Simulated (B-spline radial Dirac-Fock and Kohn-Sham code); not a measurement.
## Anomalous scattering factors of Lr, 3.588 keV to 64.54 keV

The computed values come from a B-spline atomic structure program: the dispersion relation over Dirac-Hartree-Slater subshell photoionisation cross sections, with the Kissel-Pratt high-energy constant (isolated atom, no bound-bound lines or fine structure). The forward scattering factor is f₀ + f′ + i f″.

Edges near this range: L1 30147.1 eV, L2 29286.1 eV, L3 22394.4 eV, M1 7905.0 eV, M2 7489.6 eV, M3 5851.1 eV, M4 5188.4 eV, M5 4880.1 eV.

| hν (eV) | λ (Å) | f′ (e) | f″ (e) |
| --- | --- | --- | --- |
| 3588 | 3.456 | -19.537 | 16.559 |
| 4000 | 3.100 | -20.910 | 14.335 |
| 4169 | 2.974 | -21.808 | 13.560 |
| 4460 | 2.780 | -24.169 | 12.377 |
| 4510.9 | 2.749 | -24.759 | 12.187 |
| 5414.7 | 2.290 | -23.576 | 29.460 |
| 5642 | 2.198 | -20.463 | 27.569 |
| 5890 | 2.105 | -19.951 | 30.059 |
| 6000 | 2.066 | -17.178 | 29.274 |
| 6403.9 | 1.936 | ? | ? |
| 6930.3 | 1.789 | -10.326 | 23.476 |
| 8047.8 | 1.541 | -7.864 | 20.583 |
| 8899 | 1.393 | -5.968 | 17.765 |
| 9251.7 | 1.340 | -5.544 | 16.774 |
| 9644 | 1.286 | -5.191 | 15.772 |
| 12000 | 1.033 | -4.400 | 11.358 |
| 15000 | 0.8266 | -4.688 | 8.085 |
| 17370 | 0.7138 | -5.330 | 6.450 |
| 17479.3 | 0.7093 | -5.368 | 6.387 |
| 21570 | 0.5748 | -8.375 | 4.600 |
| 22162.9 | 0.5594 | -10.523 | 4.408 |
| 24209.8 | 0.5121 | -6.676 | 8.719 |
| 26110 | 0.4749 | -5.842 | 7.679 |
| 30000 | 0.4133 | -7.101 | 8.814 |
| 40000 | 0.3100 | -2.151 | 6.582 |
| 43160 | 0.2873 | -1.871 | 5.854 |
| 51310 | 0.2416 | -1.580 | 4.467 |
| 56600 | 0.2191 | -1.544 | 3.824 |
| 64540 | 0.1921 | -1.580 | 3.100 |

Q: What are f′ and f″ at 6403.9 eV?

A: f′ = -12.919 and f″ = 26.533 electrons. By the optical theorem f″ corresponds to a photoabsorption cross section 2 rₑ λ f″ = 290000 b.
